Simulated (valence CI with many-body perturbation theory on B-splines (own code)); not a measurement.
**Pa⁵²⁺ in three bases**

Calculated by valence CI with perturbative core correlation (CI+MBPT): three valence electrons over a frozen Dirac-Fock core [Kr], a basis of 7 s, 7 p, 8 d, 6 f, 4 g, 1 h functions for each j, with the one-electron correlation potential Σ1, the two-electron term Σ2, the three-electron term Σ3, Breit, model QED; selected CI, second order for the rest, scaled by the run's own slope (own B-spline code, finite nucleus).

The last digits are not significant, and no measured levels were compared; by estimate large intervals hold to a few tenths of a per cent, small ones and those within an open d or f shell to about a per cent. The list stops below the first excitations out of the core. Only levels of the ground parity were solved; by the run's estimate the other parity begins above the list, which can be wrong where configurations are misplaced.

The reference run has the lowest level (4d3/2^3) J=3/2 and an ionisation energy of 3042.20 eV. Its largest variational space holds 4859 state functions.

Levels are named by their leading jj configuration (3d3/2^4 stands for four electrons in 3d with j = 3/2), which in mixed levels can hold well under half, so a name can repeat and another be missing. Letters in brackets count levels of one name in rising energy.

Changed runs:
A. basis 6 s, 6 p, 5 d, 5 f, 1 g
B. basis 5 s, 5 p, 4 d, 4 f

Excitation energies of the reference run in cm⁻¹, and shifts in cm⁻¹:

```
                    Level  Reference       A      B
(4d3/2^2 4d5/2) J=5/2 [a]     411689    -190   -551
    (4d3/2^2 4d5/2) J=3/2     434958    -148   -189
    (4d3/2^2 4d5/2) J=9/2     456456    +9.3   +217
    (4d3/2^2 4d5/2) J=7/2     457311     -23    +96
    (4d3/2^2 4d5/2) J=1/2     458621     -77   +131
(4d3/2^2 4d5/2) J=5/2 [b]     558182    +108   +768
(4d3/2 4d5/2^2) J=7/2 [a]     860568    -187   -495
    (4d3/2 4d5/2^2) J=9/2     883211    -125   -209
(4d3/2 4d5/2^2) J=3/2 [a]     900527     -94   -137
    (4d3/2 4d5/2^2) J=1/2     913618     -40   +262
(4d3/2 4d5/2^2) J=5/2 [a]     915446    -109   -6.3
   (4d3/2 4d5/2^2) J=11/2     923414     +17   +406
   Ionisation energy (eV)    3042.20  -0.049  -0.13
```

Cost: 3 timed runs behind this needed 31 to 37 s of wall time each, on one thread of Arm Neoverse V1. The hosts were shared, so the times are rough.
